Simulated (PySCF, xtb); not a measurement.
Ni(Cp)2 (C10H10Ni), SMILES [Ni+2].[cH-]1cccc1.c1ccc[cH-]1 (of its parts, which are bonded in the computed structure), neutral, multiplicity 3.

Harmonic wavenumbers (cm⁻¹) from xtb 6.7.1 with GFN2-xTB at its own minimum, in rising order: 3, 89, 89, 159, 159, 205, 209, 209, 304, 527, 527, 540, 541, 750, 757, 768, 769, 777, 777, 780, 780, 792, 793, 811, 811, 813, 813, 1019, 1019, 1021, 1021, 1053, 1053, 1061, 1061, 1136, 1147, 1205, 1205, 1293, 1293, 1325, 1325, 1385, 1386, 1388, 1389, 3084, 3085, 3085, 3085, 3094, 3094, 3097, 3097, 3104, 3104.

Q: What does B3LYP-D3(BJ)/def2-SVP run with PySCF give at its own minimum? (An estimate is asked for; the answer gives what the named calculation found.)

A: 35, 112, 112, 185, 185, 230, 255, 255, 352, 606, 606, 618, 618, 788, 788, 788, 799, 810, 810, 846, 846, 851, 851, 905, 905, 907, 908, 1019, 1019, 1021, 1021, 1060, 1060, 1063, 1063, 1141, 1142, 1278, 1278, 1388, 1388, 1391, 1391, 1466, 1466, 1467, 1467, 3228, 3228, 3228, 3228, 3242, 3242, 3243, 3243, 3254, 3254. Paired by order, the mean absolute difference is 65 cm⁻¹ and the zero-point energies are 99.0 and 104.3 kcal/mol.
